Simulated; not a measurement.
Input (RPA@PBE/def2-QZVPP):
A basis named .json is the Basis Set Exchange file of that set.

Input:
```yaml
crystal:
  periodic: [false, false, false]
  atoms:
    - {symbol: Zn, position_ang: [-0.31844413, -0.15179643, -0.25598999]}
    - {symbol: O, position_ang: [1.05853335, 0.39959528, 0.84027797]}
    - {symbol: H, position_ang: [1.08505726, 1.35713060, 0.95747594]}
basis:
  gaussian:
    orbitals: def2-QZVPP.json
hamiltonian:
  xc: pbe
magnetization: {spin_polarized: true, initial_magnetization: 1}
correlation: {method: rpa, electrons: outside_noble_gas}
```

Output:

```
Functional definition: PBE
integrals: 0.32 GiB planned
1241 factors; integrals over basis functions are off by at most 1.1e-3 eV
mean field: 0.80 GiB planned
mean field evaluation 1: about -50464.6687 eV, gradient 6.0e1 eV
mean field evaluation 2: about -50464.6706 eV, gradient 6.0e1 eV
mean field evaluation 4: about -50472.7016 eV, gradient 2.4e1 eV
mean field evaluation 8: about -50475.4684 eV, gradient 2.4e-1 eV
mean field evaluation 16: about -50475.4687 eV, gradient 2.9e-4 eV
mean field evaluation 32: about -50462.6155 eV, gradient 3.9e1 eV
mean field -50475.46871798 eV, -1854.9392618844 hartree, gradient 9.8e-7 eV, S^2 0.752453; 0 other end points of the search recorded, 0 dependent functions left out
10 core orbitals not correlated
reference -50429.74651464 eV, -1853.2590019030 hartree; 10, 9 occupied and 167, 168 virtual orbitals, 1241 factors
Total energy: -50459.07088343 eV, -1854.3366525794 hartree
```

The spin state was set by rule; other spins were not relaxed.
